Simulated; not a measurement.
Program: an electronic-structure code. Geometries: PBE0-D4/def2-TZVP. ΔE: electronic, gas phase. CCSD(T)/CBS adds triple-zeta CCSD(T) − MP2 to the extrapolated MP2 energy (def2 sets, frozen cores). This one scheme is used for every species. Functionals use def2-TZVPP. For Ga outer-core shells are correlated without core-valence functions, which leaves a few kJ/mol of doubt a bond. Scalar relativity is left out up to krypton. Each species was taken in one conformer, which may not be the lowest.

Consider the ligand exchange at a Ga–Cl bond: `C[O][Ga]([F])[Cl]` + NH₃ → `C[O][Ga]([NH2])[F]` + HCl.

Q: Is it downhill or uphill in electronic energy at CCSD(T)/CBS, and by how much? (Best estimate.)

A: Computed: Uphill: ΔE = +66.9 kJ/mol.

Q: What do these levels give: ωB97X-V, B2PLYP, CCSD(T)/def2-TZVPP, HF/def2-QZVPP, HF/CBS(def2), MP2/CBS(def2)? (Estimate.)

A: The calculation gave: ωB97X-V 71.1, B2PLYP 71.3, CCSD(T)/def2-TZVPP 68.2, HF/def2-QZVPP 81.1, HF/CBS(def2) 81.0, MP2/CBS(def2) 67.4 kJ/mol.

Largest T1 diagnostic among the species: 0.014.

In def2-TZVPP, CCSD(T) changes the Hartree–Fock value by −13.3 kJ/mol (the triples alone add +0.0 kJ/mol) and MP2 changes it by −12.9 kJ/mol.

Wall times of runs on species here: MP2/def2-QZVPP single point (2 runs), 7.5 to 24 s each. They ran on 2 to 4 threads of AMD EPYC 7R13 or Arm Neoverse V1, plus one NVIDIA H100 GPU for one of the runs. Shared hosts and GPUs; development build.
